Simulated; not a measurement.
Effect of the nuclear size on neutral livermorium, [Rn] 5f14 6d10 7s2 7p4. Method: Dirac Kohn-Sham, exchange-only LDA, spin-unpolarised, spherical densities, finite nucleus; open shells fill j = l - 1/2 first; Fermi nuclear charge, rms radius 6.12 fm; computed with a radial shooting solver on a logarithmic mesh with Libxc functionals. The rms radius is varied about that value; shifts are against it.

rms radius (fm),total energy shift (eV),density at nucleus (e/bohr^3),1s1/2 shift (meV),2s1/2 shift (meV),6s1/2 shift (meV),6p1/2 shift (meV),7s1/2 shift (meV),7p1/2 shift (meV),7p3/2 shift (meV)
4.9532,-1470,6.242e+07,-510000,-115000,-633,-106,-93.7,-7.53,4.28
5.8287,-369,5.286e+07,-128000,-28700,-159,-26.8,-23.5,-1.90,1.08
6.1226,0,5.027e+07,0.000,0.000,0.000,0.000,0.000,0.000,0.000
6.4165,368,4.792e+07,128000,28700,158,26.8,23.4,1.91,-1.08
6.7471,782,4.552e+07,272000,60900,336,57.1,49.7,4.06,-2.30

Slopes of the eigenvalues against <r^2> in GHz/fm^2, as finite differences over the two radii next to the reference (eigenvalue slopes, not the field-shift constants of lines): 1s1/2 8610000, 2s1/2 1930000, 6s1/2 10700, 6p1/2 1800, 7s1/2 1570, 7p1/2 128, 7p3/2 -72.5.

Timing: 5 timed runs behind this needed 0.25 to 0.26 s of wall time each (median 0.25 s), on one thread (processor not recorded).
